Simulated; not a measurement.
## Nudged elastic band run: Si₂₁H₈Cl₃

input.yaml

```yaml
crystal:
  lattice:
    - [7.67918, 0.0, 0.0]
    - [0.0, 7.67918, 0.0]
    - [0.0, 0.0, 21.219735]
  atoms:
    - { symbol: H, position: [0.409392, 0.0, 0.0471259] }
    - { symbol: H, position: [0.090608, 0.0, 0.0471259] }
    - { symbol: H, position: [0.909392, 0.0, 0.0471259] }
    - { symbol: H, position: [0.590608, 0.0, 0.0471259] }
    - { symbol: H, position: [0.409392, 0.5, 0.0471259] }
    - { symbol: H, position: [0.090608, 0.5, 0.0471259] }
    - { symbol: H, position: [0.909392, 0.5, 0.0471259] }
    - { symbol: H, position: [0.590608, 0.5, 0.0471259] }
    - { symbol: Si, position: [0.25, 0.0, 0.0879134] }
    - { symbol: Si, position: [0.75, 0.0, 0.0879134] }
    - { symbol: Si, position: [0.25, 0.5, 0.0879134] }
    - { symbol: Si, position: [0.75, 0.5, 0.0879134] }
    - { symbol: Si, position: [0.24607476, 0.25038779, 0.14915082] }
    - { symbol: Si, position: [0.74346497, 0.25012624, 0.14953226] }
    - { symbol: Si, position: [0.25290177, 0.75043356, 0.15351251] }
    - { symbol: Si, position: [0.75542477, 0.74903609, 0.15249575] }
    - { symbol: Si, position: [-0.00497434, 0.25365694, 0.20943589] }
    - { symbol: Si, position: [0.49280979, 0.2541659, 0.21247501] }
    - { symbol: Si, position: [0.0032366, 0.75064686, 0.21910147] }
    - { symbol: Si, position: [0.5061904, 0.75086876, 0.21681635] }
    - { symbol: Si, position: [-0.00173753, 0.01287754, 0.27657686] }
    - { symbol: Si, position: [0.51170445, 0.00702085, 0.27781026] }
    - { symbol: Si, position: [-0.00038749, 0.49137725, 0.2790636] }
    - { symbol: Si, position: [0.50077471, 0.49690318, 0.28076714] }
    - { symbol: Si, position: [0.23715753, 0.09627536, 0.33598017] }
    - { symbol: Si, position: [0.75877129, 0.09949709, 0.33351828] }
    - { symbol: Si, position: [0.2497959, 0.40821084, 0.33511441] }
    - { symbol: Si, position: [0.75152855, 0.4123806, 0.33581451] }
    - { symbol: Cl, position: [0.75804806, 0.00395376, 0.42586893] }
    - { symbol: Cl, position: [0.23955196, 0.47387892, 0.43065621] }
    - { symbol: Cl, position: [0.7478861, 0.50485082, 0.42779736] }
    - { symbol: Si, position: [0.38463292, 0.85418709, 0.36421706] }
magnetization:
  spin_polarized: true
basis:
  ecutwfc: 420.0
kpoints:
  mp_grid: { grid: [2, 2, 1] }
hamiltonian:
  xc: pbe
  dispersion: d3bj
  pseudopotentials: { kind: paw, paw: { folder: soft_1 } }
scf:
  occupations: { method: gaussian, width: 0.02 }
  lower_state_search: "off"
neb:
  images: 5
  f_tol: 0.05
  initial_path: linear
  max_iterations: 75
  optimiser: fire
  spring: { min: 2.0, max: 10.0 }
  constraints: [{ sites: [0, 1, 2, 3, 4, 5, 6, 7, 8, 9, 10, 11] }]
  final_atoms:
    - { symbol: H, position: [0.40939201, 0.0, 0.04712594] }
    - { symbol: H, position: [0.09060797, 0.0, 0.04712594] }
    - { symbol: H, position: [0.90939198, 0.0, 0.04712594] }
    - { symbol: H, position: [0.59060795, 0.0, 0.04712594] }
    - { symbol: H, position: [0.40939201, 0.49999998, 0.04712594] }
    - { symbol: H, position: [0.09060797, 0.49999998, 0.04712594] }
    - { symbol: H, position: [0.90939198, 0.49999998, 0.04712594] }
    - { symbol: H, position: [0.59060795, 0.49999998, 0.04712594] }
    - { symbol: Si, position: [0.24999999, 0.0, 0.08791344] }
    - { symbol: Si, position: [0.74999997, 0.0, 0.08791344] }
    - { symbol: Si, position: [0.24999999, 0.49999998, 0.08791344] }
    - { symbol: Si, position: [0.74999997, 0.49999998, 0.08791344] }
    - { symbol: Si, position: [0.25048814, 0.25007254, 0.14949868] }
    - { symbol: Si, position: [0.75271893, 0.2500493, 0.1485089] }
    - { symbol: Si, position: [0.2490492, 0.74928441, 0.15342659] }
    - { symbol: Si, position: [0.75069531, 0.75043865, 0.1530249] }
    - { symbol: Si, position: [-0.0001279, 0.2475835, 0.21064581] }
    - { symbol: Si, position: [0.50339033, 0.25083985, 0.20997587] }
    - { symbol: Si, position: [-0.00108322, 0.74772376, 0.21886585] }
    - { symbol: Si, position: [0.50055943, 0.75055554, 0.21828841] }
    - { symbol: Si, position: [-0.00876497, 0.00763204, 0.27880497] }
    - { symbol: Si, position: [0.49127448, 0.01137395, 0.27752016] }
    - { symbol: Si, position: [-0.00982188, 0.48751677, 0.27905644] }
    - { symbol: Si, position: [0.50278022, 0.49105373, 0.27806586] }
    - { symbol: Si, position: [0.24301193, 0.08362134, 0.33502005] }
    - { symbol: Si, position: [0.73943507, 0.08898351, 0.33417405] }
    - { symbol: Si, position: [0.25018656, 0.39560887, 0.32601183] }
    - { symbol: Si, position: [0.74310144, 0.4000006, 0.33664956] }
    - { symbol: Cl, position: [0.7604185, -0.02823102, 0.42380047] }
    - { symbol: Cl, position: [0.24827537, 0.47192839, 0.42530942] }
    - { symbol: Cl, position: [0.75732528, 0.49546607, 0.42850252] }
    - { symbol: Si, position: [0.42114262, 0.18599256, 0.41730131] }
  order_check: true
```

Launched with:

```bash
$ dft run input.yaml --threads 4 --pin off --max-ram 10240MiB --backend cpu --events-out ev --progress --plain --runs-dir out
```

Output, in part (warnings, iteration lines):

```
NEB end point (image 0): max|allowed force component| = 1.473e-2 eV/Å (the criterion of neb.relax_end_points is 1.000e-2)
NEB end point (image 6): max|allowed force component| = 2.648e-2 eV/Å (the criterion of neb.relax_end_points is 1.000e-2)
WARN: dispersion: an atom stands within reach of a switch of its C6 between two reference coordination numbers of its element: through that C6 alone, e_disp changes by 0.025 eV or more while the distances to its neighbours run over a stretch of 0.05 Å that contains this geometry (sites counted from …
NEB iter   1: max|band force component| = 4.174e1 eV/Å  barrier→ = 13.8999 eV  barrier← = 13.6093 eV  Δτ_max = 0.2000 Å  (98 SCF iters)
NEB iter   2: max|band force component| = 9.872e0 eV/Å  barrier→ = 5.0278 eV  barrier← = 4.7373 eV  Δτ_max = 0.1434 Å  (47 SCF iters)
NEB iter   3: max|band force component| = 2.755e0 eV/Å  barrier→ = 3.0566 eV  barrier← = 2.7661 eV  Δτ_max = 0.1675 Å  (54 SCF iters)
NEB iter   4: max|band force component| = 2.909e0 eV/Å  barrier→ = 2.6539 eV  barrier← = 2.3633 eV  Δτ_max = 0.0423 Å  (52 SCF iters)
NEB iter   5: max|band force component| = 2.042e0 eV/Å  barrier→ = 2.5549 eV  barrier← = 2.2643 eV  Δτ_max = 0.0711 Å  (47 SCF iters)
NEB iter   6: max|band force component| = 1.784e0 eV/Å  barrier→ = 2.4482 eV  barrier← = 2.1576 eV  Δτ_max = 0.0809 Å  (50 SCF iters)
NEB iter   7: max|band force component| = 1.479e0 eV/Å  barrier→ = 2.3832 eV  barrier← = 2.0927 eV  Δτ_max = 0.1030 Å  (50 SCF iters)
NEB iter   8: max|band force component| = 8.854e-1 eV/Å  barrier→ = 2.3334 eV  barrier← = 2.0429 eV  Δτ_max = 0.1114 Å  (43 SCF iters)
[... lines left out ...]
Error: NEB band did not converge after 75 iterations: max|band force component| = 2.31e0 eV/Å (threshold 5.0e-2); raise `neb.max_iterations` in a new run, which can start from the last band evaluated (`neb.initial_path`, with `crystal.atoms` and `neb.final_atoms` set to its first and last images), …
```

The run ended unconverged. The band didn't meet its force threshold, so its energies are provisional: the largest band force was still 2.31 eV/Å, and over the last iterations the top moved between 1.07 and 1.42 eV. Neighbouring images lie up to 2.2 Å apart, so the band is torn or far too coarse. Limits of this set-up: coarse k mesh, thin slab, slab without dipole correction, a typed lattice constant that wasn't relaxed here.

Final band (atoms are numbered from 1 in the order of the input):

```csv
image,path coordinate (Å),energy (eV),Si22–Si32 (Å)
0,0.00,0.00,2.39
1,1.44,0.58,2.95
2,2.36,1.07,3.36
3,3.53,1.21,4.06
4,5.37,0.61,4.85
5,7.39,1.06,4.22
6,9.55,0.29,3.30
```

Time of the run: 22 min on 4 threads of AMD EPYC 9R45 96-Core Processor (Zen 5), with other jobs on the host, peak memory 5.7 GiB.
